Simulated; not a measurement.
Worked example: the enthalpy of 2 C3H7I → C3H6I2 + C3H8

Species: C3H7I (2-iodopropane) `CC(C)I`, singlet; C3H6I2 `CC(I)CI`, singlet; C3H8 (propane) `CCC`, singlet. The partners trade H for I; both sit on C, so the bond types are kept.

Shapes, held fixed at every level: PBE0-D4/def2-TZVP. Flexible molecules stand in one conformer, not always the lowest. Programs: an electronic-structure code. The zero-point and thermal terms to 298 K, harmonic and unscaled (PBE0-D4/def2-TZVP), stand in the table.

At SPW92/def2-TZVPP; 1 Eh = 2625.50 kJ/mol:

| species | energy (Eh) | H(298 K) − E (kJ/mol) | tabulated ΔfH (kJ/mol) |
| --- | --- | --- | --- |
| C3H7I | -414.739378 | 263.1 | -40.3 |
| C3H6I2 | -711.454261 | 241.2 | +35.6 |
| C3H8 | -118.021626 | 285.9 | -104.4 |

Q: Work out the reaction enthalpy at 298 K from the calculation and from the table of heats.

A: 
1. Electronic: (-711.454261) + (-118.021626) − [2 × (-414.739378)] = 0.002869 Eh = +7.5 kJ/mol.
2. Zero-point and thermal: (241.2) + (285.9) − [2 × (263.1)] = +0.9 kJ/mol.
3. Computed ΔH = +8.4 kJ/mol.
4. From the heats of formation (Active Thermochemical Tables, CRC Handbook of Chemistry and Physics): (35.6) + (-104.4) − [2 × (-40.3)] = +11.8 kJ/mol.
5. Computed less tabulated: -3.4 kJ/mol. Tabulated heats carry uncertainties of their own.

For atoms past krypton def2 sets carry core potentials with scalar relativity.

Cost: 6 timed runs behind this (inputs of 11 atoms) took 1 s to 2.3 min of wall time each (median 52 s), on 2 to 4 threads of AMD EPYC 7R13 or Arm Neoverse V2 (where recorded), plus one NVIDIA H100 GPU for 2 of the runs. Some hosts and some GPUs were shared, so the times are rough. The program was a development build.
